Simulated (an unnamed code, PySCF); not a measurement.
This PySCF input computes a CAM-B3LYP/def2-TZVPD energy:

```python
from pyscf import gto, scf, dft

mol = gto.M(
    atom='''
    O    -0.07521364   -0.05299048   -0.00808962
    B    -1.19026898   -0.82928451   -0.07769097
    H    -1.64039282   -0.92466256    1.07404885
    B     1.02759830    0.68983513   -0.07425823
    H     0.94226991    1.87802378   -0.28278872
    H     2.11318549    0.16780952    0.03320287
    ''',
    basis='def2-tzvpd',
    charge=-1,
    spin=0,
    verbose=4,
)

mf = dft.RKS(mol, xc='camb3lyp').density_fit(auxbasis='def2-universal-jkfit')
mf.grids.level = 3
mf.conv_tol = 1e-9
mf.max_cycle = 100
mf.max_memory = 1500
mf.kernel()
if not mf.converged:
    mf = mf.newton()
    mf.kernel(mf.make_rdm1())
mf.analyze()
```

Task: Write the same calculation for the unnamed code and say what it gives.

Result: 
Unnamed-code input:
```yaml
crystal:
  periodic: [false, false, false]
  atoms:
    - {symbol: O, position_ang: [-0.07521364, -0.05299048, -0.00808962]}
    - {symbol: B, position_ang: [-1.19026898, -0.82928451, -0.07769097]}
    - {symbol: H, position_ang: [-1.64039282, -0.92466256, 1.07404885]}
    - {symbol: B, position_ang: [1.02759830, 0.68983513, -0.07425823]}
    - {symbol: H, position_ang: [0.94226991, 1.87802378, -0.28278872]}
    - {symbol: H, position_ang: [2.11318549, 0.16780952, 0.03320287]}
basis:
  gaussian:
    orbitals: def2-TZVPD
hamiltonian:
  xc: {name: CAM-B3LYP}
total_charge: -1
output: {forces: true}
```
It gives -126.70776 Eh, and PySCF -126.70779 Eh, a difference of 0.03 mEh, from the treatment of integrals and grids.
